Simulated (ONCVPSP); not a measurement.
**francium (Fr) ONCV: all-electron and pseudo phase curves**

* Element: francium
* Generator: ONCVPSP 4.0.1
* Type: optimised norm-conserving Vanderbilt (ONCV)
* Functional: LDA (Perdew-Zunger)
* Relativity: scalar-relativistic
* Frozen core: [Xe] 4f14 5d10
* Valence charge: 9
* Reference configuration: 6s2 6p6 7s0.5 7p0.5
* Partial waves: 6s+7s: rc 2.95 bohr, ncon 4, nbas 8, qcut 3.3 1/bohr, 2 projectors; 6p+7p: rc 4.00 bohr, ncon 4, nbas 8, qcut 3.9 1/bohr, 2 projectors; d scattering state at 0.03 Ha: rc 2.95 bohr, ncon 3, nbas 6, qcut 3.8 1/bohr, local
* Local potential: the d channel
* Core correction: polynomial model core, fcfact 0.25

In the d channel the program set the typed energies aside and used 0.050 Ha.

The phase is arctan(r·R′/R) of the radial function R(r), unwrapped; energies in Ha, scanned from -3 to 5 Ha. A pole is an energy at which the radial function vanishes at the test radius. The pseudo phase is shifted by a multiple of π to meet the all-electron one at the reference energy, and phase errors are pseudo minus all-electron; the curves can meet again beyond the range given. Levels narrower than the energy grid can be missing from the lists of poles. n/a: not evaluated, since a narrow level or a reset projector energy made the automatic matching unsafe.

Q: For each channel, where are the poles, and over which energies does the pseudopotential scatter like the atom?

A:

```csv
channel,radius (bohr),reference energy (Ha),"poles, all-electron","poles, pseudo",unbroken range about the reference energy with phases within 0.05 rad,phase error 1 Ha above the reference energy (rad)
s,3.00,-0.10,"-0.98, 1.94","-0.98, 1.77, 4.00",below 2.2,-0.008
p,4.05,-0.04,"-0.43, 1.03, 3.28","-0.43, 1.01, 2.86",below 1.6,-0.004
d,3.00,0.05,"0.91, 4.20","0.86, 3.57",n/a,n/a
```

Phases in the s channel:

```json
{"E (Ha)": "-2.98", "all-electron": "1.391", "pseudo": "1.391"}
{"E (Ha)": "-2.76", "all-electron": "1.380", "pseudo": "1.379"}
{"E (Ha)": "-2.54", "all-electron": "1.366", "pseudo": "1.365"}
{"E (Ha)": "-2.32", "all-electron": "1.348", "pseudo": "1.348"}
{"E (Ha)": "-2.10", "all-electron": "1.325", "pseudo": "1.324"}
{"E (Ha)": "-1.88", "all-electron": "1.291", "pseudo": "1.290"}
{"E (Ha)": "-1.66", "all-electron": "1.232", "pseudo": "1.232"}
{"E (Ha)": "-1.44", "all-electron": "1.091", "pseudo": "1.090"}
{"E (Ha)": "-1.22", "all-electron": "-0.018", "pseudo": "-0.020"}
{"E (Ha)": "-1.00", "all-electron": "-1.542", "pseudo": "-1.542"}
{"E (Ha)": "-0.78", "all-electron": "-1.732", "pseudo": "-1.732"}
{"E (Ha)": "-0.56", "all-electron": "-1.841", "pseudo": "-1.841"}
{"E (Ha)": "-0.34", "all-electron": "-1.964", "pseudo": "-1.964"}
{"E (Ha)": "-0.12", "all-electron": "-2.171", "pseudo": "-2.171"}
{"E (Ha)": "0.10", "all-electron": "-2.644", "pseudo": "-2.645"}
{"E (Ha)": "0.32", "all-electron": "-3.557", "pseudo": "-3.564"}
{"E (Ha)": "0.54", "all-electron": "-4.147", "pseudo": "-4.155"}
{"E (Ha)": "0.76", "all-electron": "-4.388", "pseudo": "-4.396"}
{"E (Ha)": "0.98", "all-electron": "-4.508", "pseudo": "-4.517"}
{"E (Ha)": "1.20", "all-electron": "-4.581", "pseudo": "-4.591"}
{"E (Ha)": "1.42", "all-electron": "-4.631", "pseudo": "-4.645"}
{"E (Ha)": "1.64", "all-electron": "-4.670", "pseudo": "-4.688"}
{"E (Ha)": "1.86", "all-electron": "-4.702", "pseudo": "-4.728"}
{"E (Ha)": "2.08", "all-electron": "-4.731", "pseudo": "-4.771"}
{"E (Ha)": "2.30", "all-electron": "-4.759", "pseudo": "-4.831"}
{"E (Ha)": "2.52", "all-electron": "-4.790", "pseudo": "-4.942"}
{"E (Ha)": "2.74", "all-electron": "-4.826", "pseudo": "-5.365"}
{"E (Ha)": "2.96", "all-electron": "-4.873", "pseudo": "-7.243"}
{"E (Ha)": "3.18", "all-electron": "-4.946", "pseudo": "-7.637"}
{"E (Ha)": "3.40", "all-electron": "-5.083", "pseudo": "-7.742"}
{"E (Ha)": "3.62", "all-electron": "-5.443", "pseudo": "-7.795"}
{"E (Ha)": "3.84", "all-electron": "-6.557", "pseudo": "-7.832"}
{"E (Ha)": "4.06", "all-electron": "-7.319", "pseudo": "-7.862"}
{"E (Ha)": "4.28", "all-electron": "-7.549", "pseudo": "-7.890"}
{"E (Ha)": "4.50", "all-electron": "-7.649", "pseudo": "-7.920"}
{"E (Ha)": "4.72", "all-electron": "-7.706", "pseudo": "-7.958"}
{"E (Ha)": "4.94", "all-electron": "-7.744", "pseudo": "-8.014"}
```

The ONCVPSP run behind this took 3.6 s of wall time on one thread (processor not recorded).
